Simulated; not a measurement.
Computed order of ionisation of aluminium. At each step one electron was removed from each of the four highest sub-shells of the ion before, moves of one valence electron (up to charge 6) and the configuration listed by NIST were tried, and the lowest configuration was kept. All-electron calculation, scalar-relativistic Kohn-Sham, LDA (Slater exchange, Perdew-Wang correlation), spin-polarised, spherical densities, finite nucleus; Fermi nuclear charge, rms radius of each element as measured or else 0.836 A^(1/3) + 0.57 fm. Program: a radial shooting solver on a logarithmic mesh with Libxc functionals. Open shells are filled with parallel spins first.

species  lowest configuration found  NIST configuration  margin to the next tried (eV)  IE (eV)  NIST IE (eV)       kind
Al                     [Ne] 3s2 3p1                same                          3.645    5.988         5.986       exp.
Al+                        [Ne] 3s2                same                          4.752   18.930        18.829       exp.
Al2+                       [Ne] 3s1                same                          6.612   28.870        28.448       exp.
Al3+                           [Ne]                same                         76.465   120.42        119.99       exp.
Al4+                   [He] 2s2 2p5                same                         37.083   154.37        153.83  semi-emp.
Al5+                   [He] 2s2 2p4                same                         35.966   190.09        190.49  semi-emp.
Al6+                   [He] 2s2 2p3                same                         34.524   242.38         241.8  semi-emp.
Al7+                   [He] 2s2 2p2                same                         16.147   285.57         284.6  semi-emp.
Al8+                   [He] 2s2 2p1                same                         16.316   330.08        330.21  semi-emp.
Al9+                       [He] 2s2                same                         17.442   395.28         398.7  semi-emp.
Al10+                      [He] 2s1                same                         1552.0   441.20        442.01     theory
Al11+                          [He]                same                         1565.5   2075.5        2086.0     theory

Reference values: NIST Atomic Spectra Database (exp. = measured, semi-emp. = semi-empirical, theory = theoretical value adopted there). Open shells are spherical and high-spin; term and fine-structure splittings are not resolved.

Run times: 13 timed runs behind this took 0.02 to 3.6 s of wall time each (median 0.06 s), on one thread (processor not recorded).
